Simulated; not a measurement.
The gradient vanishes at this geometry of YCl2 (point group C2v).

```xyz
3

Y      0.5734    -0.0118     0.5544
Cl     1.1598     0.3804    -1.7654
Cl    -1.7333    -0.3685     1.2111
```
Charge 0, spin multiplicity 2.

Is this stationary point a minimum or a saddle point for r2SCAN/def2-TZVP with def2 ECPs, unrestricted? Give the evidence from the Hessian.

Minimum. Harmonic wavenumbers (cm⁻¹): 67, 353, 375. No other multiplicity that converged ends lower. At this point <S²> = 0.75. Spin–orbit coupling is left out, which matters for heavy atoms.
